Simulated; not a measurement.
Basis-set extrapolation for CH$_{6}$Cl$_{2}$Si$_{2}$, SMILES `C[Si]([SiH3])(Cl)Cl` (PBE0-D4/def2-TZVP geometry, frozen core, the Gaussian-basis code of the program). Multiplicity 1, RHF reference.

```tsv
	def2-TZVPP	def2-QZVPP
HF	-1538.410532	-1538.455724
MP2 correlation	-0.800914	-0.870990
CCSD(T) correlation	-0.910376	not run
```

Energies in hartree. Use E(X) = E(∞) + A·exp(−7.88·√X) for Hartree–Fock and E(X) = E(∞) + B·X^(−2.97) for correlation, with X = 3 and 4, and add CCSD(T) minus MP2 of the smaller set to the MP2 limit.

Task: What is the CCSD(T) energy at the basis-set limit?

Result: HF limit: -1538.455724 + (-0.045192) × 0.13774 = -1538.46195. MP2 limit: -0.870990 + (-0.070076) × 0.74074 = -0.92290. Higher-order term: -0.910376 − (-0.800914) = -0.10946. Total: -1539.49431 hartree, 4.72 eV below CCSD(T)/def2-TZVPP.

Wall-clock times of runs on this molecule (11 atoms): PBE0-D4/def2-TZVPP single point, 4.7 s; CCSD(T)/def2-TZVPP single point, 3.5 min. They ran on 4 threads (processor not recorded). The program was a development build.
